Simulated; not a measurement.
`C[Si](F)(Cl)Br` → `Cl[Si]Br` + `CF` at 700 K and 1 bar (silylene formation by 1,1-elimination).

Computed with an electronic-structure code on PBE0-D4/def2-TZVP structures; ΔE is electronic, products minus reactants. CCSD(T)/CBS is the MP2 limit (def2-TZVPP, def2-QZVPP) plus CCSD(T) − MP2 in def2-TZVPP, frozen cores. This one scheme is used for every species. For Br outer-core shells are correlated without core-valence functions, which leaves a few kJ/mol of doubt a bond. Scalar relativity is left out up to krypton.

```csv
species,CCSD(T)/CBS energy (Eh),H − E (kJ/mol),S (J/(mol·K))
`C[Si](F)(Cl)Br`,-3462.01883,184.1,462.5
`Cl[Si]Br`,-3322.23177,41.7,346.5
`CF`,-139.63461,133.6,263.9
```

H − E and S are ideal-gas, rigid-rotor, harmonic terms from PBE0-D4/def2-TZVP, for one conformer and one mirror image of each species. 1 Eh = 2625.50 kJ/mol, R = 8.31446 J/(mol·K).

Problem. By hand: ΔE, ΔH, ΔS and ΔG.

Solution. ΔE = (-3322.23177) + (-139.63461) − (-3462.01883) = 0.15245 Eh = 400.3 kJ/mol. Δ(H − E) = 41.7 + 133.6 − 184.1 = -8.8, so ΔH = 391.5 kJ/mol. ΔS = 346.5 + 263.9 − 462.5 = 147.9 J/(mol·K). ΔG = 391.5 − 700 × (147.9)/1000 = 288.0 kJ/mol.

Problem. By hand: the equilibrium constant, and the temperature at which ΔG would vanish if ΔH and ΔS stayed fixed.

Solution. log₁₀ K = −ΔG/(RT ln 10) = -21.5. ΔG = 0 at ΔH/ΔS = 2647 K, far beyond where these terms or the molecules hold.

The number of gas molecules changes by +1, which sets the sign of ΔS. A doubt of 5 kJ/mol in ΔE shifts log₁₀ K by 0.4 here. Other conformers and mirror images would add mixing entropy, several J/(mol·K) or more a flexible species. These are equilibria of isolated gas molecules and say nothing of rates. Largest T1 diagnostic: 0.011 (customary marks: 0.02 for closed shells, 0.045 for open ones).

Wall times of runs on species here (3 to 8 atoms): PBE0-D4/def2-TZVPP single point (3 runs), 0.55 to 3.9 s each; PBE0-D4/def2-TZVP relaxation (3 runs), 4.2 to 30 s each; PBE0-D4/def2-TZVP vibrational analysis (3 runs), 7.5 s to 2.5 min each; CCSD(T)/def2-QZVPP single point (2 runs), 16 to 28 s each. They ran on 2 to 4 threads of Arm Neoverse V1 (where recorded). Some hosts were shared, so the times are rough. The program was a development build.
